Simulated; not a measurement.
Species: N-dimethoxyboranyl-N-methylmethanamine, C4H12BNO2, charge 0, multiplicity 1. 
Coordinates optimised at B3LYP-D3(BJ)/def2-TZVP:
```xyz
20

C      1.9816    -1.7798     0.5159
O      0.6334    -1.3562     0.6316
B      0.1889    -0.2290    -0.0219
O      1.0610     0.3669    -0.9089
C      1.0989     1.7419    -1.2318
N     -1.1255     0.2246     0.2675
C     -1.9152     1.0788    -0.5942
C     -1.8846    -0.3184     1.3789
H      2.6774    -0.9791     0.7774
H      2.1212    -2.6142     1.2026
H      2.2063    -2.1111    -0.5003
H      2.1450     2.0500    -1.2760
H      0.6464     1.9272    -2.2095
H      0.5856     2.3507    -0.4839
H     -1.3803     1.3200    -1.5079
H     -2.8446     0.5729    -0.8827
H     -2.1949     2.0164    -0.0979
H     -2.7202    -0.9371     1.0284
H     -1.2428    -0.9323     2.0041
H     -2.3047     0.4896     1.9890
```

Total electronic energies in hartree. Cores are frozen in the correlated levels unless marked. Spin-orbit coupling is left out. Non-relativistic. Basis-set limits of correlation are two-point, X^-3; Hartree-Fock from the larger set. The bracket is a focal-point correction in the basis named.

| level | program | energy (Eh) |
|---|---|---|
| HF/aug-cc-pVTZ | unnamed code | -387.57501 |
| RI-HF/aug-cc-pVTZ | unnamed code | -387.57488 |
| BLYP-D4/def2-TZVPD | unnamed code + dftd4 | … |
| RPA@PBE/cc-pVTZ | unnamed code | -389.89206 |
| RI-MP2/cc-pVTZ | unnamed code | -389.05288 |
| SCS-MP2/6-31G* | unnamed code | -388.51577 |
| CCSD(T)/6-31G* | unnamed code | -388.64082 |
| RI-MP2/CBS(cc-pVTZ,cc-pVQZ)+[CCSD(T)-MP2]/cc-pVDZ | unnamed code | -389.3719 |
| RI-MP2/CBS(cc-pVTZ,cc-pVQZ)+[CCSD(T)-MP2]/cc-pVTZ | unnamed code | -389.3751 |

Q: Some entries are withheld; supply them.

A: 
- BLYP-D4/def2-TZVPD, energy (Eh): -389.83861
